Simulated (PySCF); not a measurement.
Level of theory: B3LYP-D3(BJ)/def2-TZVP run with PySCF 2.14.0. Isolated molecules, 0 K electronic values unless said otherwise. B3LYP has the VWN-RPA correlation part, as in Gaussian. Excitations are Tamm–Dancoff values on a coarser integration grid. The basis has no diffuse functions, so Rydberg states are missing or too high.

Reference species (SMILES): `ClC1=CC=C[SiH2]1` (neutral, multiplicity 1).

| Property | Value |
|---|---|
| S1–T1 gap (TDA) | 1.76 eV |
| dipole moment | 1.66 D |

Changed species: `ClC1=C[SiH2]C=C1`.

Problem. Predict the effect on the S1–T1 gap (TDA) and dipole moment.

Solution. the S1–T1 gap (TDA) goes up by 0.03 eV, to 1.79 eV; the dipole moment decreases by 0.44 D, to 1.22 D.
